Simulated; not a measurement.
A set of 12 reactions (substitution), with CCSD(T)/CBS values in kJ/mol:

| reaction | ΔE |
| --- | --- |
| `CCCCCCCCCC#N` + `[OH][InH][F]` → `N#C[O][InH][F]` + `CCCCCCCCC` | 44.5 |
| `CNCN` + `SS` → `CNCSS` + NH₃ | -45.6 |
| `OC[CH2][GeH3]` + HBr → `[GeH3][CH2]CBr` + H₂O | -41.3 |
| `O=COB(O)S` + `[SiH3]S` → `O=CS[SiH3]` + `OB(O)S` | 12.1 |
| `C/C=C/C#N` + HCl → `C/C=C/Cl` + `C#N` | 59.5 |
| `CCCS` + `BO` → `BOCCS` + CH₄ | 30.5 |
| `NC([SiH3])[SiH2]Cl` + H–F → `NC(F)[SiH2]Cl` + SiH₄ | 56.4 |
| `C[N](C)[AlH][F]` + `[NH2][AlH2]` → `C[NH][AlH2]` + `C[NH][AlH][F]` | 15.8 |
| `CCCC(=O)N(C)C` + `[CH3][SbH][OH]` → `CC[O][SbH][CH3]` + `CC(=O)N(C)C` | 41.7 |
| `CC(C)(N)CN` + `CBS` → `CBSCN` + `CC(C)N` | 13.6 |
| `C[NH][Al]([OH])[SH]` + `[CH3][SnH]([OH])[OH]` → `C[O][SnH]([CH3])[OH]` + `[NH2][Al]([OH])[SH]` | 19.5 |
| `FC(F)C1(F)OC1(F)F` + H–F → `FC1(F)OC1(F)F` + `FCF` | 31.7 |

Gas-phase electronic energies from the program, PBE0-D4/def2-TZVP geometries. CBS: MP2 limit from def2 TZ/QZ plus the TZ coupled-cluster correction, frozen cores. This one scheme is used for every species. Double bonds are as drawn, so ΔE can hold a change between cis and trans. Functionals use def2-TZVPP. B3LYP here is the variant with VWN-RPA as its local correlation; programs differ in this. def2 core potentials past Kr. For Br, Ge, In, Sb, Sn outer-core shells are correlated without core-valence functions, which leaves a few kJ/mol of doubt a bond. Scalar relativity is left out up to krypton. Each species was taken in one conformer, which may not be the lowest.

Give the mean, mean absolute and largest difference (level minus CCSD(T)/CBS, kJ/mol) for: r2SCAN-D4, PBE0-D4, B3LYP-D4, ωB97X-V, ωB97M-V, B2PLYP, PBE, r2SCAN, PBE0, HF/def2-TZVPP, MP2/def2-TZVPP, SCS-MP2/def2-TZVPP, SCS-MP2/def2-QZVPP, CCSD/CBS(def2). (Estimate.)

Computed: 
| level | mean | mean absolute | largest |
| --- | --- | --- | --- |
| r2SCAN-D4 | -4.8 | 7.2 | -19.6 |
| PBE0-D4 | -2.6 | 5.3 | -16.7 |
| B3LYP-D4 | -5.5 | 7.7 | -18.9 |
| ωB97X-V | -2.4 | 7.1 | -20.4 |
| ωB97M-V | -1.6 | 4.7 | -14.1 |
| B2PLYP | -4.5 | 7.3 | -21.0 |
| PBE | -7.0 | 9.5 | -24.4 |
| r2SCAN | -5.3 | 7.7 | -21.8 |
| PBE0 | -3.8 | 7.9 | -21.7 |
| HF/def2-TZVPP | -5.3 | 16.8 | -37.6 |
| MP2/def2-TZVPP | 1.2 | 2.9 | 6.5 |
| SCS-MP2/def2-TZVPP | -0.8 | 2.4 | -6.8 |
| SCS-MP2/def2-QZVPP | -0.7 | 1.2 | -3.6 |
| CCSD/CBS(def2) | 0.4 | 1.7 | 5.5 |

The largest T1 diagnostic in the set is 0.017, for `N#C[O][InH][F]` (customary mark 0.02).

CCSD(T)/CBS is a level of theory with its own doubt, and the functionals carry their triple-zeta basis error, so these figures describe this set and don't rank the functionals.

Wall times of runs on species here (2 to 30 atoms): PBE0-D4/def2-TZVPP single point (47 runs), 0.15 to 47 s each on 2 to 4 threads, plus one NVIDIA H100 GPU for 8 of the runs; B97M-V/def2-TZVPP single point (34 runs), 0.45 to 33 s each on 2 to 4 threads, plus one NVIDIA H100 GPU for 3 of the runs; MP2/def2-QZVPP single point (33 runs), 2.8 to 47 s each on 2 to 4 threads, plus one NVIDIA H100 GPU for 9 of the runs; PBE0-D4/def2-TZVP vibrational analysis (33 runs), 0.8 s to 10 min each on 2 to 4 threads, plus one NVIDIA H100 GPU for 2 of the runs. They ran on various AMD EPYC, Arm Neoverse and Intel Xeon processors (where recorded). Some hosts and some GPUs were shared, and the program was a development build.
